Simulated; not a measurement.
Series: H-ended zinc-blende GaSb [110] rods of face-fused cages. All species are isolated molecules in the gas phase. Each species was relaxed from one start; no search for lower structures was made at this level. In the def2 sets, heavy atoms carry core potentials.

Calculation: PBE-D3(BJ)/def2-SVP run with an electronic-structure code.

```json
[
 {"species": "Ga7Sb7H20 rod of 2 cages", "LUMO (eV)": "-2.50", "HOMO (eV)": "-5.79"},
 {"species": "Ga11Sb11H28 rod of 4 cages", "LUMO (eV)": "-2.98", "HOMO (eV)": "-5.29"},
 {"species": "Ga15Sb15H36 rod of 6 cages", "LUMO (eV)": "-3.36", "HOMO (eV)": "-4.98"},
 {"species": "Ga19Sb19H44 rod of 8 cages", "LUMO (eV)": "-3.63", "HOMO (eV)": "-4.74"}
]
```
